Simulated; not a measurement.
Values are calculated unless marked as measured or tabulated.
Species: Mn4+. Configuration: [Ar] 3d3. Level of theory: scalar-relativistic Kohn-Sham, r2SCAN, spin-polarised, spherical densities, finite nucleus; open shells are filled with parallel spins first; meta-GGA in the generalised Kohn-Sham scheme; Fermi nuclear charge, rms radius 3.7057 fm (a radial shooting solver on a logarithmic mesh with Libxc functionals).

Unscreened Slater integrals over Kohn-Sham orbitals (cm^-1). They are taken over the spin-up orbitals. Empty in this configuration: 4s.

integral,value
"F0(3d,3d)",209450
"F2(3d,3d)",100510
"F4(3d,3d)",63289
"F0(3d,3p)",217540
"F2(3d,3p)",105560
"G1(3d,3p)",130010
"G3(3d,3p)",79990
"F0(3d,3s)",221910
"G2(3d,3s)",100050
"F0(3d,2p)",284610
"F2(3d,2p)",56336
"G1(3d,2p)",41862
"G3(3d,2p)",23745
"F0(3d,4s)",114490
"G2(3d,4s)",13471
"F0(3p,3p)",227900
"F2(3p,3p)",115050
"F0(3p,3s)",232500
"G1(3p,3s)",154850
"F0(3p,2p)",308240
"F2(3p,2p)",61969
"G0(3p,2p)",24321
"G2(3p,2p)",25412
"F0(3p,4s)",116040
"G1(3p,4s)",9671.7
"F0(3s,3s)",237540
"F0(3s,2p)",315130
"G1(3s,2p)",26208
"F0(3s,4s)",116660
"G0(3s,4s)",7027.7
"F0(2p,2p)",811330
"F2(2p,2p)",381720
"F0(2p,4s)",128230
"G1(2p,4s)",4066.1
"F0(4s,4s)",92081

Derived for the open shells (J is the average intra-shell exchange parameter used in DFT+U). 3d: Racah B = F2/49 - 5 F4/441 = 1334 cm^-1, C = 35 F4/441 = 5023 cm^-1, C/B = 3.77, F4/F2 = 0.630, J = (F2 + F4)/14 = 11700 cm^-1.

Run time: the calculation behind this needed 0.12 s (wall time) on one thread (processor not recorded).
